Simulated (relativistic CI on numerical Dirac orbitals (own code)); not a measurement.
**Cubic crystal-field splitting of No3+ by operator equivalents**

Problem. No3+ (5f13) sits in a cubic field with the Wybourne parameters B⁴₀ = 6880 and B⁶₀ = 470 cm⁻¹. Find the levels of its ground J multiplet, neglecting the mixing with the other J.

Working.
1. One f hole has the ground level ²F7/2 with g_J = 8/7 and the Stevens factors β = −2/1155 and γ = 4/27027.
2. Stevens form: B₄ = β B⁴₀/8 = -1.4892 and B₆ = γ B⁶₀/16 = 0.00435 cm⁻¹, in H = B₄(O₄⁰ + 5O₄⁴) + B₆(O₆⁰ − 21O₆⁴).
3. For J = 7/2 the eigenvalues are E(Γ6) = 840B₄ − 25200B₆ = -1360.5, E(Γ7) = −1080B₄ − 15120B₆ = 1542.6 and E(Γ8) = 120B₄ + 20160B₆ = -91.1 cm⁻¹.
4. Order and energies above the lowest: Γ6 0.0, Γ8 1269.4, Γ7 2903.0 cm⁻¹. A Γ6 ground doublet has the isotropic |g| = 2.667.

Check. Diagonalising spin-orbit coupling (free-ion gap 18170 cm⁻¹, from a Dirac-Coulomb-Breit calculation) and field together in all 14 states gives Γ6 0.0, Γ8 1218.7, Γ7 2867.1 cm⁻¹, with |g| = 2.667. The other multiplet starts at 18926 cm⁻¹; the differences from the hand values come from J mixing and grow with the ratio of the field to that gap.
